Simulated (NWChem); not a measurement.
```
        SMILES         formula  geometry optimised at
-  -----------  --------------  ---------------------
A  [SiH][SiH3]  Si2H4, singlet          PBE0/def2-SVP
B     [OH][Na]            NaOH          PBE0/def2-SVP
C           PP            P2H4  PBE0-D3(BJ)/def2-TZVP
D      F[SiH3]           SiH3F          PBE0/def2-SVP
```

Q: Rank by dipole moment, lowest first, as NWChem gives it at B3LYP/def2-TZVP.

A: C (0.00 D), A (0.28 D), D (1.37 D), B (6.05 D)
